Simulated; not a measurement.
Am II, 94 electrons, occupied as [Hg] 5f7 6p5 7s2 (not the ground configuration). All-electron calculation, scalar-relativistic Kohn-Sham, PBEsol, spin-polarised, spherical densities, finite nucleus; open shells are filled with parallel spins first (spin-orbit coupling, left out, can overturn this in heavy ions); Fermi nuclear charge, rms radius 5.9048 fm. Program: a radial shooting solver on a logarithmic mesh with Libxc functionals.

Normalised radial functions P(r) = r R(r), r in bohr:

```
   r/bohr * 6s down, o 7s down (the largest magnitude, 1.03, reaches the edge; | marks zero, & curves that meet)
 0.003027                             |o *
 0.003552                             |o *
 0.004168                             |o  *
 0.004852                             |o  *
 0.005694                             |o  *
 0.006682                             |o *
 0.007842                             |o *
 0.009203                             |o*
  0.01071                             |o*
  0.01257                             o*
  0.01475                             &
  0.01731                            *o
  0.02032                          * o|
  0.02365                         *  o|
  0.02776                        *  o |
  0.03257                        *  o |
  0.03822                        *  o |
  0.04486                         *  o|
  0.05222                           *o|
  0.06128                             &
  0.07191                             |o *
  0.08439                             | o   *
  0.09904                             |  o   *
   0.1162                             | o    *
   0.1353                             |o  *
   0.1588                            *o
   0.1863                       *   o |
   0.2187                   *      o  |
   0.2566                   *      o  |
   0.2987                       *   o |
   0.3505                             |o*
   0.4114                             |  o      *
   0.4827                             |    o         *
   0.5665                             |   o         *
   0.6595                             | o    *
   0.7739                         * o |
   0.9082             *         o     |
    1.066     *               o       |
    1.251  *                   o      |
    1.456    *                    o   |
    1.709         *                   |o
    2.005               *             |      o
    2.353                     *       |           o
    2.761                         *   |              o
     3.24                           * |               o
    3.772                            *|              o
    4.427                             *           o
    5.195                             *        o
    6.097                             *    o
    7.154                             *  o
    8.329                             *o
    9.774                             &
    11.47                             &
```

6s down: eigenvalue -57.951 eV, 5 radial nodes at r = 0.0145, 0.0601, 0.155, 0.339, 0.731 bohr, <r> = 1.39 bohr, 90 % of the charge inside 1.98 bohr. 7s down: eigenvalue -9.991 eV, 6 radial nodes at r = 0.0145, 0.0601, 0.154, 0.337, 0.712, 1.65 bohr, <r> = 3.62 bohr, 90 % of the charge inside 5.19 bohr.

The calculation behind this needed 0.47 s on one thread (processor not recorded).
